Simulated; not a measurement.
Values are calculated unless marked as measured or tabulated.
Excited configurations of Ra: one electron is placed in a higher orbital outside [Rn] 7s1. The ground configuration is [Rn] 7s2. Code: a radial shooting solver on a logarithmic mesh with Libxc functionals. Model: scalar-relativistic Kohn-Sham, PBE, spin-unpolarised, spherical densities, finite nucleus; Fermi nuclear charge, rms radius 5.7211 fm. Excitation = E - E(ground); binding = E(ion) - E, where the ion is the core of charge +1; n* = 1/sqrt(2 binding) in atomic units, and the quantum defect is n - n*.

outer orbital,excitation (eV),binding (eV),quantum defect,eigenvalue (eV),<r> (bohr)
5f,4.435,1.007,1.324,-0.380,14.84
6d,1.975,3.468,4.019,-1.128,4.526
7p,2.336,3.106,4.907,-1.614,6.575
7d,4.038,1.404,3.887,-0.710,12.57
7f,4.828,0.614,2.293,-0.351,30.92

The Delta-SCF ionisation energy is 5.442 eV (NIST Atomic Spectra Database: 5.278 eV, measured). Self-interaction in the functional shifts the binding energies and quantum defects, so they are the method's values and not measured ones. Spin polarisation and multiplet splitting are left out, so open shells lie too high by an amount that depends on their filling.

Beside tabulated values, note that spin-unpolarised runs miss the spin-polarisation part of the exchange energy of open shells, and scalar-relativistic runs lack spin-orbit coupling.

Run times: 7 timed runs behind this took 0.22 to 0.62 s of wall time each (median 0.23 s), on one thread (processor not recorded).
